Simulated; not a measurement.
The numbers below are computed, except where a source is named.
Mn2+, 23 electrons, occupied as [Ne] 3s2 3p4 3d5 4p2 (not the ground configuration). Code: a radial shooting solver on a logarithmic mesh with Libxc functionals. Model: scalar-relativistic Kohn-Sham, PBEsol, spin-unpolarised, spherical densities, finite nucleus; Fermi nuclear charge, rms radius 3.7057 fm.

X-ray form factor f0, the Fourier transform of the density (f0(0) = 23):

sin(theta)/lambda (1/angstrom),f0 (electrons)
0.05,22.505
0.1,21.243
0.15,19.666
0.2,18.103
0.25,16.661
0.3,15.328
0.4,12.919
0.5,10.906
0.6,9.360
0.8,7.434
1,6.351
1.25,5.342
1.5,4.423
2,2.920

Cost: the run behind this needed 0.12 s on one thread (processor not recorded).
